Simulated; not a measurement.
Species: neutral thorium. Configuration: [Rn] 6d1.75 7s2 7d0.25 (fractional occupations, a model configuration). Calculated with a radial shooting solver on a logarithmic mesh with Libxc functionals: scalar-relativistic Kohn-Sham, LDA (Slater exchange, Perdew-Wang correlation), spin-unpolarised, spherical densities, point nucleus.

Local quantities along the radius. ELF = 1/(1 + alpha^2) is the electron localisation function; alpha = (tau - tau_W)/tau_unif compares the Pauli kinetic energy density with that of the uniform gas. tau is taken from the large components.

r (bohr),ELF,alpha
0.0009797,1.000,0.02093
0.001416,0.999,0.02494
0.002045,0.999,0.03173
0.002979,0.998,0.04449
0.004304,0.995,0.07002
0.006268,0.983,0.1314
0.009057,0.920,0.2949
0.01319,0.632,0.7626
0.01906,0.341,1.392
0.02754,0.496,1.008
0.04011,0.740,0.5932
0.05795,0.567,0.8743
0.0844,0.373,1.295
0.1219,0.693,0.6649
0.1762,0.439,1.130
0.2566,0.501,0.9975
0.3708,0.687,0.6757
0.54,0.318,1.466
0.7802,0.653,0.7291
1.127,0.388,1.256
1.642,0.564,0.8784
2.372,0.418,1.181
3.455,0.321,1.454
4.992,0.498,1.004
7.27,0.059,3.982
10.5,0.000,90.08
15.18,0.003,19.08
22.1,0.007,12.27
31.94,0.002,21.90
46.52,0.000,182.2

On this mesh the ELF has minima near r = 0.019, 0.084, 0.21, 0.54, 1.1, 2.9 bohr, which separate the shells, and maxima near 0.040 (0.74), 0.12 (0.69), 0.31 (0.70), 0.78 (0.65), 2.0 (0.59), 5.0 (0.50).

Cost: the calculation behind this took 0.33 s of wall time on one thread (processor not recorded).
